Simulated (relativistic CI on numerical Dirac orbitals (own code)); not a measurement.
# Fm⁷⁴⁺: q coefficients and field-shift factors

Computed by Dirac-Coulomb-Breit CI, orbitals from a KLI potential per configuration, derivatives by finite differences, unscaled Slater integrals, QED left out (own radial code, finite nucleus).

Configurations in the expansion (outside the closed core [Ne]): 3s²3p⁶3d⁸, 3s²3p⁵3d⁹, 3s²3p⁴3d¹⁰, 3s3p⁶3d⁹, 3p⁶3d¹⁰, 3s3p⁵3d¹⁰, 3s²3p⁶3d⁷4s, 3s²3p⁶3d⁷4p. Levels of other configurations are missing.

With x = (α/α₀)² − 1 an excitation energy changes as ω = ω₀ + qx; K = 2q/ω₀ is the relative enhancement. Terms are leading LS components, so labels can repeat. The field-shift factor is F = δν/δ⟨r²⟩ for the transition from the lowest level.

Lowest level 3s²3p⁶3d⁸ ³F4.

| Level | ω₀ (cm⁻¹) | q (cm⁻¹) | K | F (GHz/fm²) |
| --- | --- | --- | --- | --- |
| 3s²3p⁶3d⁸ ¹D2 | 112592 | 15620 | 0.278 | 1.4 |
| 3s²3p⁶3d⁸ ¹S0 | 369036 | 46480 | 0.252 | 11.1 |
| 3s²3p⁶3d⁸ ³F3 | 2254108 | 2.374e+06 | 2.11 | 281 |
| 3s²3p⁶3d⁸ ³P2 | 2371618 | 2.381e+06 | 2.01 | 282 |
| 3s²3p⁶3d⁸ ¹G4 | 2418374 | 2.356e+06 | 1.95 | 284 |
| 3s²3p⁶3d⁸ ³P1 | 2443514 | 2.402e+06 | 1.97 | 285 |
| 3s²3p⁶3d⁸ ³F2 | 4593759 | 4.751e+06 | 2.07 | 561 |
| 3s²3p⁶3d⁸ ³P0 | 4891839 | 4.781e+06 | 1.95 | 569 |
| 3s²3p⁵3d⁹ ³F°4 | 6701626 | 2.772e+06 | 0.827 | 550 |
| 3s²3p⁵3d⁹ ¹D°2 | 6827058 | 2.792e+06 | 0.818 | 550 |
| 3s²3p⁵3d⁹ ³D°3 | 7020617 | 2.806e+06 | 0.799 | 560 |
| 3s²3p⁵3d⁹ ¹P°1 | 7154247 | 2.825e+06 | 0.79 | 525 |
| 3s²3p⁵3d⁹ ³D°2 | 9137926 | 5.156e+06 | 1.13 | 835 |

At this charge energies of transitions that change n are usually good to better than 1 %, and those within a shell (Δn = 0) to a few per cent.
